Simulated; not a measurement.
Born–Oppenheimer molecular dynamics of H9NOSi2 (13 atoms, charge 0, multiplicity 1). It starts at the highest image of a converged band. Of that band: Neighbouring images differ by up to 2.1 eV, so the band resolves the path poorly. A vibrational analysis at the climbing image gives one clearly imaginary mode, 911i cm⁻¹: a first-order saddle point.

Method: UKS PBE/6-31G*.

```json
{
 "ensemble": "NVE (velocity Verlet)",
 "time step": "0.5 fs",
 "steps asked": "200",
 "starting velocities drawn for": "300 K",
 "seed": "3490"
}
```

Frames 0.5 fs apart, positions in Å, forces in eV/Å.

Velocities at 60.0 fs (Å/ps):

```
Si -1.77 -5.78 12.69
O -10.00 -6.21 9.26
H 1.70 0.25 9.86
H -8.60 -21.98 -9.05
N 1.90 -12.79 -3.01
H -42.46 22.73 -30.07
Si 9.24 17.16 -14.10
H -22.49 -1.49 -4.53
H 13.62 -11.73 -10.92
H 19.65 -6.85 -5.06
H -45.15 -14.90 -5.08
H -12.71 -32.78 1.43
H 20.72 25.85 -12.49
```

```xyz
13
Properties=species:S:1:pos:R:3:forces:R:3 time_fs=60.0 energy_less_start_eV=-1.548 T=1389
Si -0.255 -0.967 0.260 -1.60 0.55 1.14
O -1.455 -0.024 1.152 1.23 -0.97 -0.97
H -0.915 -1.489 -0.994 -0.18 0.21 0.20
H 0.885 -0.106 -0.207 0.16 -0.39 0.34
N 0.265 -2.238 1.367 -0.08 0.66 -0.35
H -1.131 2.124 -1.320 2.17 0.04 -0.49
Si 0.533 2.158 -1.562 -1.97 -0.45 1.53
H -1.127 0.088 2.073 -0.04 -0.06 -0.25
H -0.399 -3.000 1.503 -0.08 -0.06 0.00
H 1.176 -2.621 1.153 0.51 -0.27 0.05
H 1.169 2.163 -0.170 -0.16 0.18 -0.54
H 1.046 1.003 -2.313 -0.05 -0.58 -0.20
H 1.002 3.269 -2.353 0.10 1.14 -0.46
13
Properties=species:S:1:pos:R:3:forces:R:3 time_fs=60.5 energy_less_start_eV=-1.523 T=1372
Si -0.256 -0.970 0.266 -1.68 0.53 1.08
O -1.460 -0.027 1.157 1.15 -1.04 -1.34
H -0.915 -1.489 -0.989 -0.21 0.20 0.19
H 0.880 -0.117 -0.211 0.22 -0.33 0.36
N 0.266 -2.244 1.365 0.36 0.67 -0.40
H -1.149 2.135 -1.335 2.31 0.06 -0.49
Si 0.537 2.166 -1.569 -2.12 -0.60 1.27
H -1.138 0.088 2.070 0.09 -0.01 0.12
H -0.393 -3.006 1.498 -0.20 -0.21 0.03
H 1.187 -2.625 1.151 0.19 -0.13 0.12
H 1.146 2.155 -0.173 -0.08 0.21 -0.45
H 1.039 0.986 -2.313 -0.11 -0.34 -0.10
H 1.012 3.283 -2.360 0.08 1.00 -0.39
13
Properties=species:S:1:pos:R:3:forces:R:3 time_fs=61.0 energy_less_start_eV=-1.500 T=1356
Si -0.257 -0.973 0.273 -1.74 0.51 1.03
O -1.465 -0.030 1.161 1.07 -1.10 -1.70
H -0.915 -1.488 -0.983 -0.23 0.19 0.19
H 0.877 -0.130 -0.214 0.27 -0.26 0.37
N 0.267 -2.250 1.363 0.77 0.65 -0.45
H -1.163 2.147 -1.352 2.40 0.07 -0.49
Si 0.542 2.175 -1.576 -2.21 -0.71 0.97
H -1.149 0.087 2.068 0.21 0.05 0.49
H -0.386 -3.013 1.492 -0.30 -0.34 0.05
H 1.197 -2.629 1.149 -0.14 0.00 0.19
H 1.123 2.149 -0.178 0.00 0.23 -0.35
H 1.033 0.968 -2.312 -0.16 -0.10 -0.01
H 1.023 3.300 -2.368 0.05 0.82 -0.28
13
Properties=species:S:1:pos:R:3:forces:R:3 time_fs=61.5 energy_less_start_eV=-1.480 T=1341
Si -0.258 -0.976 0.279 -1.80 0.48 0.98
O -1.469 -0.034 1.165 1.01 -1.16 -2.00
H -0.915 -1.487 -0.977 -0.25 0.17 0.17
H 0.874 -0.142 -0.217 0.33 -0.20 0.37
N 0.268 -2.256 1.362 1.12 0.61 -0.48
H -1.170 2.158 -1.370 2.45 0.08 -0.49
Si 0.546 2.183 -1.582 -2.26 -0.79 0.63
H -1.160 0.086 2.067 0.31 0.09 0.81
H -0.381 -3.020 1.487 -0.36 -0.43 0.07
H 1.208 -2.633 1.147 -0.43 0.12 0.24
H 1.100 2.142 -0.183 0.08 0.25 -0.23
H 1.026 0.950 -2.312 -0.21 0.14 0.08
H 1.034 3.318 -2.376 0.01 0.62 -0.16
13
Properties=species:S:1:pos:R:3:forces:R:3 time_fs=62.0 energy_less_start_eV=-1.466 T=1332
Si -0.259 -0.979 0.286 -1.84 0.46 0.94
O -1.474 -0.038 1.169 0.97 -1.19 -2.19
H -0.916 -1.485 -0.971 -0.28 0.16 0.16
H 0.872 -0.156 -0.218 0.38 -0.13 0.37
N 0.269 -2.262 1.360 1.36 0.53 -0.49
H -1.171 2.170 -1.389 2.46 0.09 -0.48
Si 0.550 2.192 -1.589 -2.27 -0.84 0.30
H -1.170 0.086 2.068 0.38 0.13 1.02
H -0.376 -3.028 1.482 -0.38 -0.46 0.07
H 1.218 -2.637 1.146 -0.66 0.21 0.29
H 1.077 2.137 -0.189 0.16 0.27 -0.11
H 1.018 0.932 -2.312 -0.24 0.37 0.16
H 1.045 3.338 -2.385 -0.03 0.40 -0.03
13
Properties=species:S:1:pos:R:3:forces:R:3 time_fs=62.5 energy_less_start_eV=-1.463 T=1330
Si -0.261 -0.981 0.292 -1.87 0.43 0.89
O -1.478 -0.042 1.172 0.98 -1.20 -2.23
H -0.918 -1.483 -0.964 -0.30 0.14 0.14
H 0.871 -0.169 -0.219 0.42 -0.07 0.38
N 0.271 -2.268 1.358 1.48 0.42 -0.47
H -1.167 2.182 -1.410 2.44 0.09 -0.46
Si 0.554 2.200 -1.596 -2.26 -0.86 -0.03
H -1.179 0.086 2.071 0.39 0.15 1.08
H -0.372 -3.038 1.477 -0.35 -0.43 0.07
H 1.226 -2.640 1.145 -0.83 0.28 0.31
H 1.055 2.132 -0.194 0.24 0.29 0.02
H 1.010 0.915 -2.311 -0.27 0.58 0.22
H 1.056 3.359 -2.394 -0.08 0.18 0.10
13
Properties=species:S:1:pos:R:3:forces:R:3 time_fs=63.0 energy_less_start_eV=-1.475 T=1338
Si -0.263 -0.984 0.299 -1.88 0.40 0.85
O -1.482 -0.045 1.175 1.02 -1.18 -2.11
H -0.920 -1.481 -0.957 -0.32 0.13 0.12
H 0.870 -0.183 -0.218 0.46 -0.01 0.38
N 0.272 -2.274 1.356 1.47 0.29 -0.43
H -1.157 2.195 -1.431 2.39 0.10 -0.44
Si 0.557 2.208 -1.603 -2.23 -0.86 -0.33
H -1.187 0.086 2.077 0.36 0.14 0.98
H -0.369 -3.048 1.472 -0.27 -0.35 0.06
H 1.232 -2.643 1.146 -0.91 0.31 0.32
H 1.033 2.128 -0.200 0.31 0.30 0.13
H 1.001 0.900 -2.310 -0.27 0.77 0.27
H 1.066 3.381 -2.402 -0.13 -0.04 0.22
13
Properties=species:S:1:pos:R:3:forces:R:3 time_fs=63.5 energy_less_start_eV=-1.500 T=1356
Si -0.264 -0.987 0.306 -1.88 0.38 0.80
O -1.486 -0.050 1.178 1.11 -1.13 -1.85
H -0.923 -1.478 -0.949 -0.34 0.11 0.10
H 0.871 -0.197 -0.217 0.48 0.04 0.38
N 0.274 -2.280 1.354 1.34 0.14 -0.36
H -1.141 2.207 -1.454 2.30 0.11 -0.42
Si 0.561 2.216 -1.609 -2.16 -0.85 -0.59
H -1.194 0.086 2.085 0.29 0.10 0.74
H -0.367 -3.059 1.468 -0.16 -0.22 0.04
H 1.235 -2.644 1.147 -0.90 0.31 0.31
H 1.012 2.124 -0.206 0.37 0.31 0.24
H 0.992 0.886 -2.308 -0.27 0.93 0.30
H 1.076 3.402 -2.410 -0.17 -0.23 0.33
13
Properties=species:S:1:pos:R:3:forces:R:3 time_fs=64.0 energy_less_start_eV=-1.535 T=1381
Si -0.266 -0.989 0.313 -1.85 0.36 0.75
O -1.490 -0.054 1.181 1.21 -1.06 -1.48
H -0.927 -1.475 -0.941 -0.36 0.10 0.08
H 0.873 -0.211 -0.215 0.49 0.08 0.38
N 0.277 -2.286 1.352 1.10 -0.01 -0.28
H -1.119 2.220 -1.477 2.16 0.12 -0.40
Si 0.564 2.224 -1.616 -2.06 -0.83 -0.81
H -1.200 0.087 2.095 0.18 0.05 0.40
H -0.365 -3.071 1.463 -0.03 -0.06 0.02
H 1.237 -2.645 1.149 -0.81 0.28 0.28
H 0.992 2.121 -0.211 0.42 0.32 0.32
H 0.982 0.875 -2.305 -0.25 1.05 0.31
H 1.086 3.423 -2.418 -0.21 -0.41 0.42
13
Properties=species:S:1:pos:R:3:forces:R:3 time_fs=64.5 energy_less_start_eV=-1.578 T=1410
Si -0.269 -0.992 0.320 -1.81 0.34 0.69
O -1.494 -0.059 1.183 1.31 -0.98 -1.07
H -0.932 -1.472 -0.933 -0.37 0.09 0.06
H 0.876 -0.224 -0.212 0.49 0.12 0.39
N 0.279 -2.292 1.350 0.78 -0.14 -0.19
H -1.093 2.233 -1.501 1.97 0.13 -0.37
Si 0.567 2.232 -1.623 -1.92 -0.80 -0.98
H -1.206 0.088 2.106 0.07 -0.01 0.02
H -0.364 -3.083 1.458 0.10 0.11 0.00
H 1.237 -2.646 1.151 -0.64 0.23 0.24
H 0.973 2.119 -0.215 0.46 0.33 0.39
H 0.971 0.866 -2.302 -0.23 1.15 0.31
H 1.095 3.443 -2.424 -0.24 -0.56 0.50
13
Properties=species:S:1:pos:R:3:forces:R:3 time_fs=65.0 energy_less_start_eV=-1.624 T=1442
Si -0.271 -0.994 0.327 -1.74 0.33 0.63
O -1.497 -0.063 1.185 1.40 -0.88 -0.67
H -0.938 -1.468 -0.925 -0.38 0.08 0.04
H 0.881 -0.238 -0.208 0.47 0.14 0.40
N 0.282 -2.297 1.348 0.39 -0.23 -0.09
H -1.061 2.247 -1.527 1.72 0.14 -0.34
Si 0.570 2.240 -1.630 -1.71 -0.77 -1.08
H -1.212 0.089 2.117 -0.03 -0.07 -0.34
H -0.361 -3.095 1.454 0.22 0.26 -0.01
H 1.235 -2.646 1.154 -0.39 0.15 0.18
H 0.955 2.118 -0.218 0.49 0.34 0.42
H 0.960 0.860 -2.298 -0.19 1.22 0.30
H 1.104 3.462 -2.429 -0.25 -0.69 0.56
13
Properties=species:S:1:pos:R:3:forces:R:3 time_fs=65.5 energy_less_start_eV=-1.667 T=1472
Si -0.274 -0.997 0.334 -1.66 0.31 0.56
O -1.500 -0.068 1.187 1.47 -0.79 -0.30
H -0.945 -1.465 -0.917 -0.38 0.07 0.03
H 0.886 -0.251 -0.203 0.43 0.15 0.41
N 0.284 -2.303 1.346 -0.03 -0.28 0.01
H -1.026 2.260 -1.553 1.37 0.15 -0.30
Si 0.573 2.248 -1.637 -1.44 -0.74 -1.13
H -1.218 0.089 2.127 -0.12 -0.12 -0.66
H -0.359 -3.106 1.450 0.32 0.38 -0.02
H 1.232 -2.645 1.157 -0.09 0.05 0.11
H 0.938 2.118 -0.221 0.51 0.35 0.43
H 0.948 0.857 -2.293 -0.14 1.25 0.27
H 1.112 3.478 -2.433 -0.26 -0.79 0.61
```

Of the whole run (100 fs, mean temperature of the second half 1435 K): The conserved energy stayed within 0.27 meV per atom of its start (net change -0.066 meV per atom), so the integration is sound. The kinetic energy rose, since the run started high on the potential surface and went downhill. It ends in pieces (H4Si + H5NOSi), so much of that is their flight and rotation, not heat. A run of 0.1 ps of so small a system gives no equilibrium averages. The orbitals stay closed-shell, which can raise the energy where a bond breaks towards radicals; this wasn't checked here.

Run time: 5.7 min on 2 threads of AMD EPYC 9R14 (Zen 4), on a shared host, peak memory 0.19 GiB.
